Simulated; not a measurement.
The numbers below are computed, except where a source is named.
All-electron atom: Ra41+ in [Kr] 4d10 4f1 (the NIST ground configuration).

Code: a radial shooting solver on a logarithmic mesh with Libxc functionals. Model: Dirac Kohn-Sham, LB94 model potential, spin-unpolarised, spherical densities, finite nucleus; open shells fill j = l - 1/2 first; Fermi nuclear charge, rms radius 5.7211 fm.

Energy parts (eV):
part                   energy
kinetic             788893.96
electron-nucleus  -1589329.06
Hartree             156771.89
(The LB94 potential has no energy functional, so no total or exchange-correlation energy is given.)

Orbitals (lengths in bohr, moments of r in powers of bohr; r(max) is where P^2 peaks):
orbital  occ.  eigenvalue (eV)  <1/r>    r(max)      <r>  small-component weight
1s1/2       2        -105987.6  113.5  0.008778  0.01455                1.15e-01
2s1/2       2        -20923.05  28.45   0.05185  0.06037                2.69e-02
2p1/2       2        -20239.05  28.46   0.03735  0.04910                2.71e-02
2p3/2       4        -17142.17  21.68   0.04581  0.05880                2.33e-02
3s1/2       2        -6513.890  10.45    0.1459   0.1562                9.25e-03
3p1/2       2        -6200.262  10.37    0.1353   0.1469                9.21e-03
3p3/2       4        -5487.084  8.604    0.1519   0.1639                8.14e-03
3d3/2       4        -4976.958  8.489    0.1173   0.1417                8.00e-03
3d5/2       6        -4828.850  8.117    0.1218   0.1468                7.72e-03
4s1/2       2        -2753.836  4.761    0.3163   0.3251                3.73e-03
4p1/2       2        -2614.516  4.685    0.3112   0.3214                3.66e-03
4p3/2       4        -2402.000  4.070    0.3402   0.3497                3.27e-03
4d3/2       4        -2178.268  3.948    0.3244   0.3392                3.13e-03
4d5/2       6        -2135.268  3.818    0.3324   0.3471                3.04e-03
4f5/2       1        -1864.832  3.640    0.2709   0.3181                2.78e-03
4f7/2       0        -1852.087  3.593    0.2741   0.3215                2.74e-03

The highest occupied level is 4f5/2 at -1864.8 eV. The electron density at the nucleus is 4.434e+06 e/bohr^3. For comparison, the ionisation energy in NIST's Atomic Spectra Database is 1880 eV (theoretical). In exact Kohn-Sham theory the highest level is minus the ionisation energy, but local and semilocal functionals leave it too shallow, through self-interaction and a potential that decays too fast; potentials with the right tail come closer.

Beside tabulated values, note that spin-unpolarised runs miss the spin-polarisation part of the exchange energy of open shells.

The run behind this took 0.14 s (wall time) on one thread (processor not recorded).
